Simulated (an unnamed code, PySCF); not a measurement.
1-butanol (C₄H₁₀O), SMILES CCCCO. Atoms are numbered in the order given.

```xyz
15

C     -0.2938    -2.5128     0.0000
C      0.5269    -1.2228     0.0000
C     -0.3395     0.0384     0.0000
C      0.4702     1.3255     0.0000
O     -0.4340     2.4165     0.0000
H     -0.9433    -2.5692     0.8890
H      0.3551    -3.4027     0.0000
H     -0.9433    -2.5692    -0.8890
H      1.1919    -1.2101    -0.8824
H      1.1919    -1.2101     0.8824
H     -1.0010     0.0455    -0.8837
H     -1.0010     0.0455     0.8837
H      1.1310     1.3469    -0.8916
H      1.1310     1.3469     0.8916
H      0.0831     3.2343     0.0000
```

Geometry optimised at TPSSh-D3(BJ)/def2-SVP. One conformer was computed; it need not be the lowest.

Two levels are set side by side: PBE-D3(BJ)/def2-SVP (unnamed code) and TPSSh-D3(BJ)/def2-SVP (PySCF). Each level has its own optimised geometry; the coordinates shown are those of the second. Frequencies come from the Hessian of PySCF at each geometry. Differences are taken from unrounded values.

```tsv
quantity	TPSSh-D3(BJ)	PBE-D3(BJ)	PBE-D3(BJ) minus TPSSh-D3(BJ)
mean bond length (Å)	1.208	1.214	0.006
bond C1–C2 (Å)	1.529	1.529	0.000
bond C2–C3 (Å)	1.530	1.530	0.000
bond C3–C4 (Å)	1.521	1.522	0.002
bond C4–O5 (Å)	1.417	1.417	0.000
bond C1–H6 (Å)	1.102	1.110	0.008
bond C1–H7 (Å)	1.101	1.109	0.007
bond C1–H8 (Å)	1.102	1.110	0.008
bond C2–H9 (Å)	1.105	1.113	0.008
bond C2–H10 (Å)	1.105	1.113	0.008
bond C3–H11 (Å)	1.104	1.112	0.008
bond C3–H12 (Å)	1.104	1.112	0.008
bond C4–H13 (Å)	1.110	1.120	0.010
bond C4–H14 (Å)	1.110	1.120	0.010
bond O5–H15 (Å)	0.968	0.973	0.005
highest harmonic wavenumber (cm⁻¹)	3793	3723	-70
mean harmonic wavenumber (cm⁻¹)	1538	1497	-41
zero-point energy (kcal/mol)	85.72	83.46	-2.26
```

Exact exchange shortens and stiffens bonds; PBE has none. Differences between two approximate levels are no errors against the true value.
